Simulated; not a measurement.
One start relaxed at several levels (unnamed code in def2-TZVP with def2 ECPs; the program runs unrestricted): SnI2, multiplicity 3.

```xyz
3

Sn     0.0277     0.0260     1.1268
I      1.0643    -1.8805    -0.5621
I     -1.0920     1.8545    -0.5647
```
Charge 0, spin multiplicity 3.

Bonds are judged by distance (1.2 times the sum of covalent radii, 1.32 for bridging hydrogen, 1.5 where pieces are held stiffly; atoms across a flat four-ring of two O, N, S or halogen bridges, and doubly bridged s-block atoms, are not joined).

The multiplicity alone is fixed; the levels may sit in different spatial states.

| level | first stationary point | lowering from it (kcal/mol) | final structure | point group | I–Sn bonds (Å) | lowest mode (cm⁻¹) | rough cost (core-s, shared machine) |
|---|---|---|---|---|---|---|---|
| PBE | minimum | 0.0 | same bonds, bent, 123° | C2v | 2.755 | 37 | 200 |
| r2SCAN | minimum | 0.0 | same bonds, bent, 122° | C2v | 2.719 | 42 | 300 |
| B3LYP (VWN5) | minimum | 0.0 | same bonds, bent, 123° | C2v | 2.770 | 38 | 200 |
| PBE0 | minimum | 0.0 | same bonds, bent, 122° | C2v | 2.713 | 41 | 100 |

Spin–orbit coupling is left out, which matters for heavy atoms.
PBE: At this level the state lies 49.4 kcal/mol above the end found at multiplicity 1.
PBE: At the end point <S²> = 2.00.
r2SCAN: At this level the state lies 47.0 kcal/mol above the end found at multiplicity 1.
r2SCAN, B3LYP (VWN5), PBE0: At the end point <S²> = 2.01.
B3LYP (VWN5): At this level the state lies 50.1 kcal/mol above the end found at multiplicity 1.
PBE0: At this level the state lies 48.1 kcal/mol above the end found at multiplicity 1.
